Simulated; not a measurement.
Spin states of [CaCl]+ ([Cl][Ca+]). Each multiplicity (1, 3) was relaxed separately, from its own r2SCANh/def2-TZVP geometry; that of the singlet:

```xyz
2

Ca    -0.6695    -0.6827    -0.6582
Cl     0.6695     0.6827     0.6582
```

Charge 1. Energies are electronic, without zero-point terms. Only these multiplicities were tried. The multiplicity alone is fixed; the spatial state is the one that the search reached.

Which multiplicity is lowest with frozen-core CCSD(T)/def2-TZVP (restricted for the singlet, unrestricted otherwise), and by how much?

Singlet < triplet. The singlet lies lowest; the triplet follows 84.3 kcal/mol above it.

| state | ΔE (kcal/mol) | <S²> of the reference | point group | bonding | Hessian |
|---|---|---|---|---|---|
| singlet | 0.0 | 0.00 | C∞v | same bonds | minimum |
| triplet | 84.3 | 2.01 | C∞v | same bonds | minimum |

- singlet: Distances (Å): Ca1–Cl2 2.361.
- triplet: Distances (Å): Ca1–Cl2 3.203.

Frozen core orbitals: 10, fewer than the noble-gas cores hold.
